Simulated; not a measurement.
**Cost against result**

Saddle point of C₂H₈OZn, singlet (C₂H₆Zn ([CH3][Zn][CH3]) + H₂O → CH₄OZn ([CH3][Zn][OH]) + CH₄; bonds formed: Zn1–O5, C2–H4; bonds broken: Zn1–C2, H4–O5), PBE0-D4/def2-TZVP structure:

Zn1  (-0.274, -0.257, -0.246)
C2  (0.699, 1.226, 1.061)
C3  (-0.316, -2.182, -0.517)
H4  (-0.153, 1.577, -0.024)
O5  (-1.008, 1.487, -0.907)
H6  (1.713, 0.837, 0.922)
H7  (0.810, 2.306, 1.205)
H8  (0.303, 0.841, 2.006)
H9  (0.382, -2.470, -1.307)
H10  (-1.316, -2.503, -0.815)
H11  (-0.037, -2.715, 0.393)
H12  (-0.802, 1.853, -1.771)
(Å)

Barriers are electronic and count from the start structure reached by relaxing down the imaginary mode.

Program: an electronic-structure code. Basis: as named in each row. Cores are frozen in the correlated methods. The 3s and 3p shells of Cu and Zn are frozen; filled d shells are correlated. B3LYP uses VWN-RPA correlation. Extrapolation: Hartree–Fock as exp(−7.88 √X), correlation as X^−2.97.

Times are rough, for one single point on 8 threads of a shared host (Arm Neoverse V1).

The estimate by CCSD(T) at an estimated basis limit (MP2 extrapolated from triple and quadruple zeta, plus CCSD(T) − MP2 in triple zeta) is 104.3 kJ/mol.

| method | basis | time (s) | barrier (kJ/mol) | method less estimate |
| --- | --- | --- | --- | --- |
| HF | STO-3G | under 1 | 224.4 | 120.1 |
| SPW92 | def2-SVP | under 1 | 51.2 | -53.0 |
| PBE-D4 | def2-SVP | under 1 | 74.9 | -29.3 |
| B3LYP-D4 | 6-31G | under 1 | 78.7 | -25.6 |
| PBE0-D4 | def2-SVP | under 1 | 88.1 | -16.1 |
| SPW92 | def2-TZVPP | under 1 | 63.5 | -40.8 |
| PBE-D4 | def2-TZVPP | 1 | 86.0 | -18.3 |
| BLYP-D4 | def2-TZVPP | 1 | 97.2 | -7.0 |
| BHLYP-D4 | def2-TZVPP | 2 | 113.7 | 9.5 |
| B3LYP-D4 | def2-TZVPP | 2 | 103.4 | -0.9 |
| PBE0-D4 | def2-TZVPP | 2 | 95.4 | -8.9 |
| CAM-B3LYP-D4 | def2-TZVPP | 2 | 103.8 | -0.4 |
| wB97M-V | def2-SVP | 3 | 97.9 | -6.4 |
| r2SCAN-D4 | def2-TZVPP | 3 | 90.2 | -14.1 |
| r2SCAN0-D4 | def2-TZVPP | 3 | 97.2 | -7.1 |
| PBE-D4 | STO-3G | 3 | 106.8 | 2.5 |
| B2PLYP | def2-TZVPP | 4 | 105.0 | 0.7 |
| PBE-QIDH | def2-TZVPP | 4 | 101.3 | -3.0 |
| RPA on PBE | def2-TZVPP | 4 | 107.1 | 2.9 |
| CCSD(T) | def2-SVP | 4 | 108.7 | 4.4 |
| wB97X-V | def2-TZVPP | 5 | 104.9 | 0.7 |
| wB97M-V | def2-TZVPP | 6 | 105.9 | 1.6 |
| B97M-V | def2-TZVPP | 6 | 105.9 | 1.6 |
| MP2 | def2-QZVPP | 14 | 103.0 | -1.2 |
| CCSD(T) | def2-TZVPP | 140 | 106.3 | 2.0 |

All methods are single points on the PBE0-D4 structures.

No T1 diagnostic of these runs exceeds 0.015.

The step is the kind of ligand exchange by which a precursor binds to a hydroxyl group, or is hydrolysed, in atomic layer deposition of oxides.

Labels in which every atom is bracketed show which atoms are joined, not bond orders.
